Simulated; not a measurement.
Values are calculated unless marked as measured or tabulated.
Task: Coulomb parameter of the 6d shell of neutral hassium in the model configuration [Rn] 5f14 6d7 7s1, as a second difference U = [E(n + 0.25) + E(n - 0.25) - 2 E(n)] / (0.25)^2 with all orbitals relaxed. "Bare": the charge of the atom changes with n. "Screened": the 7s shell takes up the change at fixed total charge, which measures U(6d,6d) + U(7s,7s) - 2 U(6d,7s). Code: a radial shooting solver on a logarithmic mesh with Libxc functionals. Model: Dirac Kohn-Sham, BLYP, spin-unpolarised, spherical densities, point nucleus; open shells are shared between the two j in proportion to 2j + 1. Estimate both.

Result: U(bare) = 7.670 eV, U(screened by 7s) = 0.290 eV. The step up makes a negative ion, whose loosely bound charge lowers the bare value.

Time and hardware: 5 timed runs behind this needed 0.17 to 0.19 s of wall time each (median 0.17 s), on one thread (processor not recorded).
